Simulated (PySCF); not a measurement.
Isomers of C3H8GeSi. Level of theory: TDDFT wB97X-D/def2-SVPD, vertical, gas phase, core orbitals frozen in the response in PySCF 2.14.0, density-fitted response routines. Geometries: PBE0-D3(BJ)/def2-SVP; one conformer of each isolated species. Triplets are in the Tamm–Dancoff approximation. Relativistic effects are left out although some hold elements past zinc.

A. `CC#C[SiH2][GeH3]`
B. `[CH3][GeH2][C]#C[SiH3]`
C. `CC#[C][GeH2][SiH3]`
D. `C#[C][GeH2][CH2][SiH3]`

Lowest singlet levels (six at most, fewer where fewer were computed) with oscillator strengths:

1. 6.00 eV (f 0.001); 6.23 eV (f 0.019); 6.25 eV (f 0.002); 6.89 eV (f 0.022); 7.14 eV (f 0.001); 7.28 eV (f 0.015); T1 5.05 eV
2. 6.16 eV (f 0.000); 6.40 eV (f 0.002); 6.40 eV (f 0.002); 7.81 eV (f 0.087); 7.87 eV (f 0.007); 7.97 eV (f 0.088); T1 5.10 eV
3. 5.63 eV (f 0.000); 5.88 eV (f 0.008 summed over 2 states); 7.59 eV (f 0.135); 7.60 eV (f 0.002); 7.83 eV (f 1.254); 8.33 eV (f 0.006); T1 4.70 eV
4. 5.81 eV (f 0.001); 6.05 eV (f 0.032); 6.07 eV (f 0.001); 6.99 eV (f 0.016); 7.22 eV (f 0.321); 7.33 eV (f 0.001); T1 4.90 eV

Problem. Match each spectrum to its molecule.

Solution. 1 = C, 2 = D, 3 = B, 4 = A.
- A: S1 at 5.81 eV, HOMO→LUMO+1 (61%), HOMO-1→LUMO (16%); Löwdin shares by element: HOMO carbon 49% or more, germanium 16%, silicon 14% (atoms not listed hold the other 20%); LUMO germanium 28%, carbon 26% or more, silicon 17% (atoms not listed hold the other 29%); HOMO -9.18 and LUMO 1.46 eV.
- B: S1 at 5.63 eV, HOMO-1→LUMO (45%), HOMO→LUMO+1 (42%); Löwdin shares by element: HOMO (one of a set within 0.03 eV) carbon 76%, silicon 7% (atoms not listed hold the other 17%); LUMO carbon 46% or more, germanium 16%, silicon 13% (atoms not listed hold the other 24%); HOMO -9.77 and LUMO 1.26 eV.
- C: S1 at 6.00 eV, HOMO→LUMO+2 (49%), HOMO-1→LUMO+1 (17%), HOMO→LUMO+5 (10%); Löwdin shares by element: HOMO carbon 56% or more, germanium 12%, silicon 12% (atoms not listed hold the other 19%); LUMO germanium 32%, silicon 19%, carbon 9% or more, hydrogen 8% or more (atoms not listed hold the other 32%); HOMO -9.14 and LUMO 1.71 eV.
- D: S1 at 6.16 eV, HOMO→LUMO+1 (32%), HOMO-1→LUMO (29%), HOMO-1→LUMO+2 (9%); Löwdin shares by element: HOMO carbon 77%, germanium 9%; LUMO carbon 27% or more, germanium 24%, silicon 10% (atoms not listed hold the other 39%); HOMO -9.90 and LUMO 1.56 eV.

Cost: 4 timed runs behind this (TDDFT wB97X-D/def2-SVPD; inputs of 13 atoms) took 70 s to 2.1 min of wall time each, on one thread of Arm Neoverse V1 or Arm Neoverse V2. The hosts were shared with other jobs.
